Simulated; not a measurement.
Reaction (substitution at a C–Si bond): `C=C[Si](N)([SiH3])[SiH3]` + `N[SiH3]` → `C=CN[SiH3]` + `N[SiH]([SiH3])[SiH3]`

Computed with an electronic-structure code on PBE0-D4/def2-TZVP structures; ΔE is electronic, products minus reactants. CCSD(T)/CBS is the MP2 limit (def2-TZVPP, def2-QZVPP) plus CCSD(T) − MP2 in def2-TZVPP, frozen cores. This one scheme is used for every species. DFT in def2-TZVPP. Each species was taken in one conformer, which may not be the lowest.

Is it downhill or uphill in electronic energy at CCSD(T)/CBS, and by how much? (Estimate.)

The program gave: Uphill: ΔE = +46.8 kJ/mol.

What do these levels give: r2SCAN-D4, CAM-B3LYP-D4, B2PLYP, BLYP, SCS-MP2/def2-TZVPP, HF/CBS(def2)? (Best estimate.)

Computed: r2SCAN-D4 37.7, CAM-B3LYP-D4 36.9, B2PLYP 38.2, BLYP 29.4, SCS-MP2/def2-TZVPP 44.5, HF/CBS(def2) 33.7 kJ/mol.

Largest T1 diagnostic among the species: 0.013.

Leaving LDA and LC-ωPBE aside and taking each functional with its dispersion term where it has one, the values, not all of them listed here, spread over 7.5 kJ/mol, from PBE-D4 to ωB97M-V. LDA lies −5.4 kJ/mol from PBE without D4. The D4 term adds +7.2 kJ/mol with B3LYP and +4.4 kJ/mol with PBE0; it sums over pairs of atoms, weighted by their polarisabilities, and B3LYP, whose exchange is more repulsive, gets the larger term.

B3LYP here is the variant with VWN-RPA as its local correlation; programs differ in this.

Wall times of runs on species here (7 to 17 atoms): PBE0-D4/def2-TZVPP single point (4 runs), 0.6 to 3.6 s each on 2 to 4 threads, plus one NVIDIA H100 GPU for one of the runs; PBE0-D4/def2-TZVP vibrational analysis (3 runs), 15 to 86 s each on 2 to 4 threads, plus one NVIDIA H100 GPU for one of the runs. They ran on various AMD EPYC and Arm Neoverse processors (where recorded). Some hosts and some GPUs were shared, and the program was a development build.
